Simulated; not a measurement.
`O=COCS` + `N=CBO` → `OB/C=N/CS` + `O=CO`  (substitution at a C–O bond)

Calculated with an electronic-structure code (gas phase, PBE0-D4/def2-TZVP geometries, no zero-point term in ΔE). CCSD(T)/CBS is the MP2 limit (def2-TZVPP, def2-QZVPP) plus CCSD(T) − MP2 in def2-TZVPP, frozen cores. This one scheme is used for every species. One conformer a species, not always the lowest.

```tsv
species	CCSD(T)/CBS(def2) energy (Eh)
`O=COCS`	-626.61781
`N=CBO`	-195.15297
`OB/C=N/CS`	-632.17683
`O=CO`	-189.60296
```

**Question.** Work out ΔE.

**Answer.** ΔE = (-632.17683) + (-189.60296) − (-626.61781) − (-195.15297) = -0.00901 Eh = -23.7 kJ/mol.

Largest T1 diagnostic among the species: 0.016.

Wall time of a run on species here: CCSD(T)/def2-QZVPP single point, 8 min. It ran on 2 threads of AMD EPYC. Shared host; development build.
